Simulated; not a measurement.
Basis sets compared for Co(GeH3)(CO)4 (C4H3CoGeO4). Charge 0, multiplicity 1. Geometry r2SCAN-D4/def2-SVP. The program on 4 threads of AMD EPYC 7R43 on a shared host; times are rough, and most runs start from earlier orbitals.

```tsv
atom	x (Å)	y (Å)	z (Å)
Co1	0.071	-0.476	-0.428
Ge2	-0.195	1.307	1.176
H3	-1.553	1.175	1.885
H4	-0.133	2.667	0.461
H5	0.927	1.239	2.224
C6	0.266	-1.788	-1.607
O7	0.392	-2.635	-2.368
C8	-1.393	0.249	-1.123
O9	-2.341	0.714	-1.579
C10	-0.097	-1.486	1.023
O11	-0.204	-2.147	1.958
C12	1.626	0.332	-0.715
O13	2.635	0.849	-0.906
```

Binding counts from free atoms (Co quartet, Ge triplet, H doublet, C triplet, O triplet) in the same basis, without a counterpoise term.

| level | functions | energy (Eh) | HOMO (eV) | LUMO (eV) | binding per atom (eV) | wall time |
| --- | --- | --- | --- | --- | --- | --- |
| PBE-D4/def2-SVP | 190 | -3913.2389 | -6.34 | -2.38 | 5.18 | 2.5 s |
| PBE0-D4/def2-SVP | 190 | -3913.2008 | -7.61 | -1.22 | 4.75 | 4.6 s |

Problem. Estimate the rows for PBE-D4/def2-TZVP, PBE0-D4/def2-TZVP (with forces).

Solution. 
```json
{"level": "PBE-D4/def2-TZVP", "functions": "359", "energy (Eh)": "-3914.2265", "HOMO (eV)": "-6.52", "LUMO (eV)": "-2.60", "binding per atom (eV)": "5.06", "wall time": "5.5 s"}
{"level": "PBE0-D4/def2-TZVP (with forces)", "functions": "359", "energy (Eh)": "-3914.1839", "HOMO (eV)": "-7.73", "LUMO (eV)": "-1.38", "binding per atom (eV)": "4.69", "wall time": "23 s"}
```
